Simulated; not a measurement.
The numbers below are computed, except where a source is named.
Numerical settings for neutral thorium, [Rn] 6d2 7s2. Code: a radial shooting solver on a logarithmic mesh with Libxc functionals. Model: Dirac Kohn-Sham, BLYP, spin-unpolarised, spherical densities, point nucleus; open shells are shared between the two j in proportion to 2j + 1. The defaults (mesh step 0.008 in ln r, mesh end at 40 bohr or more with all orbitals vanishing there, Anderson mixing 0.5 over 9 steps, residual threshold near 1e-9 with the energy settled to 1e-9 hartree or 1e-11 of itself, here a cap of 72 iterations) give E = -26537.787 hartree and 6d5/2 at -2.685 eV in 13 iterations. Run on one thread of a shared host, so times are rough (Arm Neoverse N1): 0.26 s of CPU time, 0.26 s wall, 13 iterations on 2728 mesh points. Changes against that run (0 stands for a change within the tolerance of the run):

| setting | iterations | converged | E (mhartree) | e(6d5/2) (meV) | CPU (s) |
|---|---|---|---|---|---|
| mesh step in ln r 0.05 | 13 | yes | +0.379 | -0.0188 | 0.06 |
| mesh step in ln r 0.2 | 4 | no | diverged | - | 0.01 |
| mesh step in ln r 0.03 | 13 | yes | +0.0214 | 0 | 0.09 |
| mesh end (bohr) 8 | 13 | yes | +21.3 | +655 | 0.25 |
| mesh end (bohr) 12 | 13 | yes | +0.384 | +29.1 | 0.25 |
| residual threshold 1e-05 | 10 | yes | 0 | -0.0284 | 0.23 |
| residual threshold 1e-13 | 23 | yes | 0 | 0 | 0.36 |
| mixing 0.2 | 17 | yes | 0 | 0 | 0.33 |
| linear mixing, mixing 0.5 | 30 | yes | 0 | 0 | 0.45 |
| linear mixing, mixing 0.8 | 53 | yes | 0 | 0 | 0.82 |
| mixing history 20 | 20 | yes | 0 | 0 | 0.34 |
| iteration cap 5 | 5 | no | +0.0193 | +34.4 | 0.12 |

Settings that end as converged yet miss the energy by more than 1 mhartree: mesh end (bohr) 8 (+0.0213 hartree). A mesh that ends early acts as a hard wall.
